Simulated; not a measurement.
Program: an electronic-structure code.

input.yaml

```yaml
crystal:
  periodic: [false, false, false]
  atoms:
    - { symbol: C, position_ang: [-0.24073, 1.968814, 0.404948] }
    - { symbol: Al, position_ang: [-0.490947, 0.075537, -0.027158] }
    - { symbol: B, position_ang: [1.053847, -1.393275, -0.159898] }
    - { symbol: S, position_ang: [0.640153, -3.072322, -0.567863] }
    - { symbol: H, position_ang: [-1.145966, 2.451593, 0.808894] }
    - { symbol: H, position_ang: [0.587973, 2.14358, 1.111856] }
    - { symbol: H, position_ang: [0.024487, 2.524522, -0.515077] }
    - { symbol: H, position_ang: [-1.967033, -0.464019, -0.355958] }
    - { symbol: H, position_ang: [2.245969, -1.266599, 0.006937] }
    - { symbol: H, position_ang: [-0.707753, -2.967831, -0.706672] }
basis:
  gaussian: { orbitals: def2-SVP }
hamiltonian:
  xc: r2scan
  dispersion: d4
neb:
  order_check: false
  images: 7
  f_tol: 0.05
  max_iterations: 8
  final_atoms:
    - { symbol: C, position_ang: [-0.22418186, 2.05573497, 0.51434195] }
    - { symbol: Al, position_ang: [-0.45990746, 0.13193107, 0.87845752] }
    - { symbol: B, position_ang: [0.32683545, -1.39420957, -0.26011316] }
    - { symbol: S, position_ang: [0.50412972, -3.20013421, -0.40276524] }
    - { symbol: H, position_ang: [-0.74626145, 2.68589143, 1.25290108] }
    - { symbol: H, position_ang: [0.84374262, 2.33596474, 0.5397892] }
    - { symbol: H, position_ang: [-0.60809634, 2.32852558, -0.48426009] }
    - { symbol: H, position_ang: [-0.3030629, -0.73499036, -1.09445097] }
    - { symbol: H, position_ang: [1.34164554, -0.77590218, 0.07494921] }
    - { symbol: H, position_ang: [-0.67484331, -3.43281149, -1.01884051] }
  initial_path: idpp
  optimiser: quickmin
```

Run as:

```bash
$ dft run input.yaml --threads 2 --pin off --max-ram 3072MiB --backend cpu --events-out ev --progress --plain --runs-dir out
```

What happens when this is run?

The input was rejected before any iteration.

```
Error: YAML parse error: error: line 36 column 14: unknown variant `quickmin`, expected one of quadratic_models, fire, lbfgs
  --> <input>:36:14
   |
34 |     - { symbol: H, position_ang: [-0.67484331, -3.43281149, -1.01884051] }
35 |   initial_path: idpp
36 |   optimiser: quickmin
   |              ^ unknown variant `quickmin`, expected one of quadratic_models, fire, lbfgs
```

Timing: the r2SCAN-D4/def2-SVP path search behind this (10 atoms in its input) lasted 0.02 s of wall time on 2 threads of Arm Neoverse V2. The host was shared with other jobs. The program was a development build.
